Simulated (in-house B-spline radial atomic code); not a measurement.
What moves the levels of Fm8+ ([Rn] 5f6)? Method: Dirac-Hartree-Fock, average of configuration, Fermi nucleus of rms radius 5.88517 fm. Calculated with a radial B-spline atomic code at the basis-set limit.

Baseline run (computed): total energy -34848.0902 hartree, 1s1/2 at -5261.292 hartree, 6p3/2 at -135.41 eV with <r> = 1.407 bohr.

Scaling the speed of light c (a factor of 100 is close to the non-relativistic limit):

```csv
c/c0,ΔE (hartree),6p3/2 level (eV),6p3/2 <r> (bohr)
0.9,-1314.8,-135.061,1.404
0.98,-210.63,-135.37,1.407
1.02,191.53,-135.447,1.408
2,2881.9,-135.357,1.426
100,3584.9,-135.132,1.433
```

Changing the nucleus:

| nucleus | ΔE (eV) |
| --- | --- |
| Gaussian nucleus of rms radius 5.88517 fm | -11.9 |
| uniform spherical nucleus of rms radius 5.88517 fm | 2.34 |
| Gaussian nucleus of rms radius 0.01 fm | -1140 |
| Fermi nucleus of rms radius 5.7675 fm | -30.4 |
| Fermi nucleus of rms radius 6.0029 fm | 30.7 |

A larger nucleus binds the electrons less, roughly as the density at the nucleus times the change of the nuclear <r²>. At equal rms radius the shape enters only through higher moments. A radius of 0.01 fm is nearly a point.

Run times: 11 timed runs behind this took 0.75 to 2.6 s of wall time each (median 1.4 s), on one thread (processor not recorded).
